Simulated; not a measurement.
Trial structure: C5H11Si (intended: SMILES [CH]=C[Si](C)(C)C), every atom displaced at random, sigma 0.10 A.

```xyz
17

C      0.4264     2.4469    -1.1395
C      0.5992     1.8285    -0.2347
Si    -0.1137    -0.0912    -0.0018
C     -0.2821    -0.0457     1.8654
C     -1.4956    -0.4660    -0.9565
C      1.3700    -1.1503    -0.1057
H     -0.1073     2.1814    -2.3221
H      1.1357     2.2336     0.5125
H     -0.4539    -1.2235     2.3576
H     -1.2683     0.0432     2.3063
H      0.3603     0.4547     2.5195
H     -2.3611     0.1624    -0.5195
H     -1.2391    -0.4005    -1.8528
H     -1.8447    -1.5847    -0.8393
H      2.2867    -0.9009     0.0337
H      1.2823    -2.3865    -0.1440
H      1.7051    -1.1011    -1.4794
```
Charge 0, spin multiplicity 2.

Problem. What does the optimisation end at, by PBE/def2-TZVP, unrestricted?

Solution. After 16 energy evaluations the energy has fallen by 159.2 kcal/mol and the intended bonds are there. Against the start: Newly counted as bonds: C1–H7 (1.32 → 1.09 Å), C4–H9 (1.29 → 1.10 Å), C6–H17 (1.41 → 1.10 Å). The end point (Cs): minimum.

Final geometry:
```xyz
17

C      0.0663     2.4851    -1.1805
C      0.6431     1.7085    -0.2968
Si     0.0700    -0.0623     0.0914
C     -0.3844    -0.1477     1.9213
C     -1.4179    -0.4968    -0.9775
C      1.5034    -1.2375    -0.2637
H     -0.7749     2.4127    -1.8701
H      1.5140     2.0770     0.2698
H     -0.6907    -1.1674     2.2011
H     -1.2153     0.5334     2.1556
H      0.4693     0.1319     2.5566
H     -2.2613     0.1832    -0.7879
H     -1.1723    -0.4450    -2.0483
H     -1.7585    -1.5207    -0.7613
H      2.3903    -0.9746     0.3320
H      1.2295    -2.2749    -0.0169
H      1.7894    -1.2046    -1.3251
```

At the end point <S²> = 0.76. Bonds are judged by distance (1.2 times the sum of covalent radii, 1.32 for bridging hydrogen, 1.5 where pieces are held stiffly; atoms across a flat four-ring of two O, N, S or halogen bridges, and doubly bridged s-block atoms, are not joined).
